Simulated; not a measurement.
Q: All-electron atom: Bh V in [Rn] 5f14 6d3 (the NIST ground configuration). All-electron calculation, Dirac Kohn-Sham, BLYP, spin-unpolarised, spherical densities, finite nucleus; open shells are shared between the two j in proportion to 2j + 1; Fermi nuclear charge, rms radius 5.97 fm (estimated from 0.836 A^(1/3) + 0.57 fm). Program: a radial shooting solver on a logarithmic mesh with Libxc functionals. Some entries of the table are withheld. Estimate them.

orbital,occ.,eigenvalue (hartree),r(max) (bohr)
1s1/2,2,-6221.701,(1)
2s1/2,2,-1237.640,0.03779
2p1/2,2,-1203.141,(2)
2p3/2,4,-894.7309,(3)
3s1/2,2,-328.1342,0.1081
3p1/2,2,-311.5336,0.09874
3p3/2,4,-237.7573,0.1204
3d3/2,4,-211.7029,0.09141
3d5/2,6,-198.3851,0.09684
4s1/2,2,-92.10530,0.2393
4p1/2,2,-84.12598,0.2338
4p3/2,4,-63.50382,0.2740
4d3/2,4,-51.01559,0.2601
4d5/2,6,-47.52882,0.2707
4f5/2,6,-31.09185,0.2230
4f7/2,8,-30.08675,0.2275
5s1/2,2,(4),(5)
5p1/2,2,-20.25459,0.4866
5p3/2,4,-14.58011,0.5640
5d3/2,4,(6),0.5882
5d5/2,6,(7),0.6111
6s1/2,2,-5.07705,0.9776
6p1/2,2,-3.92820,1.038
5f5/2,6,-2.91921,0.6803
6p3/2,4,-2.88616,1.239
5f7/2,8,-2.76824,0.6944
6d3/2,1.2,-1.59898,(8)
6d5/2,1.8,-1.51231,(9)

A: 
(1) 1s1/2 r(max) (bohr): 0.005945
(2) 2p1/2 r(max) (bohr): 0.02538
(3) 2p3/2 r(max) (bohr): 0.03651
(4) 5s1/2 eigenvalue (hartree): -23.71553
(5) 5s1/2 r(max) (bohr): 0.4804
(6) 5d3/2 eigenvalue (hartree): -9.52878
(7) 5d5/2 eigenvalue (hartree): -8.70688
(8) 6d3/2 r(max) (bohr): 1.528
(9) 6d5/2 r(max) (bohr): 1.607

Cost: the calculation behind this took 0.19 s of wall time on one thread (processor not recorded).
